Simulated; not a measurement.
`B[O][AlH][BH2]` + `C[SiH2]O` → `B[SiH2]O` + `B[O][AlH][CH3]`  (redistribution)

Computed with an electronic-structure code on PBE0-D4/def2-TZVP structures; ΔE is electronic, products minus reactants. CCSD(T)/CBS adds triple-zeta CCSD(T) − MP2 to the extrapolated MP2 energy (def2 sets, frozen cores). This one scheme is used for every species. Functionals use def2-TZVPP. One conformer a species, not always the lowest.

`B[O][AlH][BH2]`:

```xyz
9

B    -0.066   -0.420    2.199
O    -0.052   -0.536    0.873
Al   -0.034   -0.667   -0.815
B     0.112    1.134   -1.923
H     0.973   -0.443    2.811
H    -1.116   -0.289    2.776
H    -0.131   -2.141   -1.392
H     1.164    1.612   -2.245
H    -0.851    1.751   -2.284
```

`C[SiH2]O`:

```xyz
9

C     0.995    0.401   -0.474
Si   -0.681   -0.324   -0.105
O    -0.848   -0.764    1.477
H     1.079    0.636   -1.539
H     1.790   -0.303   -0.217
H     1.163    1.326    0.084
H    -0.890   -1.574   -0.875
H    -1.730    0.669   -0.483
H    -0.878   -0.067    2.133
```

`B[SiH2]O`:

```xyz
8

B     1.121   -0.464    0.657
Si   -0.582   -0.174   -0.360
O    -1.287    1.314   -0.197
H     1.758    0.416    1.162
H     1.570   -1.571    0.736
H    -1.631   -1.145    0.046
H    -0.235   -0.457   -1.791
H    -0.715    2.080   -0.252
```

`B[O][AlH][CH3]`:

Cartesian coordinates in Å:
```
B 1.255 -0.991 -1.815
O 0.561 -0.780 -0.699
Al -0.320 -0.513 0.718
C -0.912 1.287 1.132
H 0.674 -1.258 -2.837
H 2.457 -0.911 -1.794
H -0.593 -1.791 1.606
H -0.590 2.014 0.383
H -0.528 1.610 2.105
H -2.004 1.333 1.200
```

| level | ΔE (kcal/mol) | difference from CCSD(T)/CBS |
| --- | --- | --- |
| BLYP-D4 | -2.1 | -1.3 |
| PBE0-D4 | -1.4 | -0.6 |
| B2PLYP | -1.2 | -0.4 |
| PBE | -2.2 | -1.4 |
| PBE0 | -1.4 | -0.6 |
| LC-ωPBE | -1.1 | -0.3 |
| HF/def2-SVP | 0.3 | 1.1 |
| CCSD/def2-TZVPP | -0.5 | 0.3 |
| CCSD(T)/def2-TZVPP | -0.7 | 0.1 |
| SCS-MP2/def2-QZVPP | -0.5 | 0.3 |
| CCSD(T)/CBS | -0.8 | 0 |

Largest T1 diagnostic among the species: 0.014.

In def2-TZVPP, CCSD(T) changes the Hartree–Fock value by −1.2 kcal/mol (the triples alone add −0.2 kcal/mol) and MP2 changes it by −1.3 kcal/mol. From BLYP to BHLYP (50 % exact exchange), in def2-TZVPP and without D4, ΔE moves by +1.4 kcal/mol. Leaving LDA and LC-ωPBE aside and taking each functional with its dispersion term where it has one, the values, not all of them listed here, spread over 1.9 kcal/mol, from B97M-V to BHLYP-D4.

CCSD(T)/CBS has its own doubt, a few kJ/mol and more with outer-core shells, so smaller differences from it don't rank the levels.

Wall times of runs on species here (8 to 10 atoms): BLYP-D4/def2-TZVPP single point (4 runs), 1.5 to 4.5 s each on 2 threads; CCSD(T)/def2-SVP single point (4 runs), 1.2 to 4.7 s each on 2 threads; BHLYP-D4/def2-TZVPP single point (4 runs), 1.9 to 6.5 s each on 2 threads; CCSD(T)/def2-QZVPP single point, 12 s on one NVIDIA H100 GPU, with 2 threads; PBE0-D4/def2-TZVP relaxation (4 runs), 16 s to 1.7 min each on 2 threads; PBE0-D4/def2-TZVP vibrational analysis (4 runs), 49 s to 2.2 min each on 2 threads. They ran on Arm Neoverse V1 or Arm Neoverse V2 (where recorded). Some hosts and some GPUs were shared with other jobs. The program was a development build.
